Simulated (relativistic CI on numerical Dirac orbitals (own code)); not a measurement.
**Inner-shell lines of Lu⁴⁷⁺**

Method of calculation: Dirac-Coulomb-Breit CI, KLI orbitals optimised for each configuration, a model potential for QED, valence Slater integrals scaled by 0.85 (own radial code, finite nucleus).

Configurations in the expansion (outside the closed core 1s2 2p6 3s2 3p6): 2s2.3d6, 2s.3d6.4p. Levels of other configurations are missing.

The table holds the strongest lines. The upper levels have an inner-shell vacancy. Auger decay, open to those above the ionisation limit, is not computed, and radiative decays to configurations outside the model are missing too. Absolute energies can be off by a few tenths of a per cent, and at this charge the scaling can make term splittings too narrow, so close lines can change order. LS names give the leading component, which can be well under half, for lower levels too. Brackets number the levels in order of energy.

| λ (Å) | Upper | Lower | A (s⁻¹) | gA (s⁻¹) |
| --- | --- | --- | --- | --- |
| 1.11121 | 2s.3d6.4p 5F°_5 [36] | 2s2.3d6 3F_4 [1] | 8.54e+13 | 9.39e+14 |
| 1.11088 | 2s.3d6.4p 5H°_6 [49] | 2s2.3d6 3G_5 [8] | 6.15e+13 | 7.99e+14 |
| 1.11082 | 2s.3d6.4p 5F°_5 [47] | 2s2.3d6 5D_4 [5] | 7.51e+13 | 8.26e+14 |
| 1.11073 | 2s.3d6.4p 3I°_7 [51] | 2s2.3d6 3H_6 [7] | 8.93e+13 | 1.34e+15 |
| 1.11038 | 2s.3d6.4p 3G°_5 [76] | 2s2.3d6 1G_4 [12] | 8.46e+13 | 9.30e+14 |
| 1.11034 | 2s.3d6.4p 3F°_4 [62] | 2s2.3d6 3D_3 [10] | 7.68e+13 | 6.92e+14 |
| 1.11033 | 2s.3d6.4p 5I°_6 [114] | 2s2.3d6 3H_5 [20] | 7.35e+13 | 9.55e+14 |
| 1.11028 | 2s.3d6.4p 3G°_5 [110] | 2s2.3d6 3H_4 [18] | 6.23e+13 | 6.85e+14 |
| 1.11017 | 2s.3d6.4p 3I°_7 [119] | 2s2.3d6 1I_6 [21] | 8.98e+13 | 1.35e+15 |
| 1.11013 | 2s.3d6.4p 3G°_5 [155] | 2s2.3d6 3F_4 [27] | 7.79e+13 | 8.57e+14 |
| 1.10954 | 2s.3d6.4p 3H°_5 [251] | 2s2.3d6 1G_4 [31] | 8.69e+13 | 9.56e+14 |
| 1.10884 | 2s.3d6.4p 3G°_5 [138] | 2s2.3d6 1I_6 [21] | 6.63e+13 | 7.30e+14 |
| 1.10164 | 2s.3d6.4p 5D°_4 [91] | 2s2.3d6 3F_4 [1] | 7.95e+13 | 7.15e+14 |
| 1.10133 | 2s.3d6.4p 5D°_4 [157] | 2s2.3d6 5D_4 [5] | 7.63e+13 | 6.87e+14 |
| 1.10117 | 2s.3d6.4p 3F°_4 [170] | 2s2.3d6 3G_5 [8] | 8.30e+13 | 7.47e+14 |
| 1.10106 | 2s.3d6.4p 3G°_5 [171] | 2s2.3d6 3H_6 [7] | 7.59e+13 | 8.35e+14 |
| 1.10102 | 2s.3d6.4p 3H°_6 [172] | 2s2.3d6 3H_6 [7] | 8.60e+13 | 1.12e+15 |
| 1.10084 | 2s.3d6.4p 3H°_5 [280] | 2s2.3d6 3H_5 [20] | 6.79e+13 | 7.46e+14 |
| 1.10082 | 2s.3d6.4p 3G°_4 [281] | 2s2.3d6 3H_5 [20] | 8.95e+13 | 8.06e+14 |
| 1.1007 | 2s.3d6.4p 3H°_6 [284] | 2s2.3d6 1I_6 [21] | 7.83e+13 | 1.02e+15 |
| 1.1007 | 2s.3d6.4p 3D°_3 [276] | 2s2.3d6 3H_4 [18] | 9.49e+13 | 6.65e+14 |
| 1.10068 | 2s.3d6.4p 1H°_5 [285] | 2s2.3d6 1I_6 [21] | 9.99e+13 | 1.10e+15 |
| 1.10037 | 2s.3d6.4p 3H°_5 [236] | 2s2.3d6 1G_4 [12] | 8.53e+13 | 9.39e+14 |
| 1.10036 | 2s.3d6.4p 3G°_5 [99] | 2s2.3d6 3F_4 [1] | 9.41e+13 | 1.04e+15 |
| 1.10019 | 2s.3d6.4p 3I°_7 [190] | 2s2.3d6 3H_6 [7] | 9.32e+13 | 1.40e+15 |
| 1.10015 | 2s.3d6.4p 3H°_6 [195] | 2s2.3d6 3G_5 [8] | 5.23e+13 | 6.80e+14 |
| 1.10015 | 2s.3d6.4p 1F°_3 [373] | 2s2.3d6 1G_4 [31] | 1.14e+14 | 7.97e+14 |
| 1.10012 | 2s.3d6.4p 3I°_6 [294] | 2s2.3d6 3H_5 [20] | 6.05e+13 | 7.87e+14 |
| 1.10007 | 2s.3d6.4p 3F°_4 [382] | 2s2.3d6 3F_3 [33] | 9.36e+13 | 8.42e+14 |
| 1.10005 | 2s.3d6.4p 3G°_5 [375] | 2s2.3d6 1G_4 [31] | 1.20e+14 | 1.31e+15 |
| 1.10003 | 2s.3d6.4p 1F°_3 [359] | 2s2.3d6 1D_2 [28] | 1.05e+14 | 7.32e+14 |
| 1.09999 | 2s.3d6.4p 3H°_5 [326] | 2s2.3d6 1G_4 [24] | 7.32e+13 | 8.05e+14 |
| 1.09996 | 2s.3d6.4p 3I°_7 [308] | 2s2.3d6 1I_6 [21] | 8.60e+13 | 1.29e+15 |
| 1.09991 | 2s.3d6.4p 5F°_5 [181] | 2s2.3d6 5D_4 [5] | 8.00e+13 | 8.80e+14 |
| 1.09985 | 2s.3d6.4p 3G°_5 [347] | 2s2.3d6 3F_4 [27] | 8.77e+13 | 9.65e+14 |

Run time: the calculation behind this took 0.68 s of wall time on one thread (processor not recorded).
